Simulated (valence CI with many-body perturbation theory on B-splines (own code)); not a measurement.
Sensitivity of CI+MBPT for Ga IX

Computed by relativistic CI+MBPT: five valence electrons over a frozen Dirac-Fock core [Ar], a basis of 6 s, 6 p, 5 d, 5 f, 1 g functions for each j, with the one-electron correlation potential Σ1, the two-electron term Σ2, the three-electron term Σ3, Breit, model QED; selected CI, second order for the rest, scaled by the run's own slope (own B-spline code, finite nucleus).

No measured spectrum was set against this ion. As an estimate, terms of the open shell hold to 2 to 4 % of their energy, and close levels can change places; different configurations can be misplaced against each other by 1,000 to 8,000 cm⁻¹. Among the levels kept, up to 370 cm⁻¹ of a level comes from second order outside the variational space, and about a tenth of that is noise between levels of different J, which matters for small intervals. Only levels of the ground parity were solved; by the run's estimate the other parity begins above the list, which can be wrong where configurations are misplaced.

The reference run has the lowest level 3d5 6S_5/2 and an ionisation energy of 209.870 eV. Its largest variational space holds 9969 state functions.

Changed runs:
A. scale of Σ1 1 → 0
B. QED terms on → off
C. logarithmic knot step 0.27 → 0.33; Davidson tolerance 2e-05 → 0.0003
D. correlating orbitals by l 3 3 3 3 1 → 2 2 1 1 0; natural orbitals for correlation on → off (bad on purpose)

Excitation energies of the reference run in cm⁻¹, and shifts in cm⁻¹:

```
                 Level  Reference       A       B        C       D
           3d5 4G_11/2      54217    -351    -2.4     -0.4   +2388
            3d5 4G_5/2      54238    -333    +0.5     -0.4   +2412
            3d5 4G_7/2      54421    -350    -1.6     -0.4   +2388
            3d5 4G_9/2      54470    -360    -2.9     -0.4   +2368
            3d5 4P_5/2      60090    -302    +7.5     -0.2   +3910
            3d5 4P_3/2      60760    -338    +3.8     -0.2   +3931
            3d5 4P_1/2      61532    -380    -0.7     -0.2   +4020
            3d5 4D_7/2      65946    -409    -2.0     -0.5   +3355
            3d5 4D_1/2      66914    -461    -7.3     -0.5   +3423
            3d5 4D_3/2      67435    -490     -10     -0.5   +3523
            3d5 4D_5/2      67437    -487     -10     -0.5   +3535
           3d5 2I_11/2      78370    -497    -0.7     -0.6   +3162
Ionisation energy (eV)    209.870  -2.012  -0.007  -0.0027  +0.218
```

Run times: 5 timed runs behind this took 29 to 72 s of wall time each (median 69 s), on one thread of AMD EPYC 7R43 (Zen 3). The hosts were shared with other jobs.
